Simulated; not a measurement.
A geometry optimisation was started from the structure below. [Li(OH)]+ (intended: bonds Li1–O2, O2–H3), all coordinates scaled by 0.88.

```xyz
3

Li    -0.7545    -0.6430    -0.6263
O      0.1067     0.0960     0.0890
H      0.6478     0.5470     0.5373
```
Charge +1, spin multiplicity 2.

**Question.** Where does a relaxation with Hartree-Fock/6-31G, unrestricted as run take it?

**Answer.** After 7 energy evaluations the energy has fallen by 66.9 kcal/mol and the intended bonds are there. The end point (C∞v): minimum.

Final geometry:
```xyz
3

Li    -1.0163    -0.8636    -0.8434
O      0.1970     0.1673     0.1635
H      0.8193     0.6964     0.6800
```

At the end point <S²> = 0.75. This linear structure has bending modes that are not degenerate, as happens for one component of a Π or Δ state; one real determinant describes such a state only in part. The multiplicity was held at 2; other spin states were not compared, and one may lie lower. Bonds are judged by distance (1.2 times the sum of covalent radii, 1.32 for bridging hydrogen, 1.5 where pieces are held stiffly; atoms across a flat four-ring of two O, N, S or halogen bridges, and doubly bridged s-block atoms, are not joined).
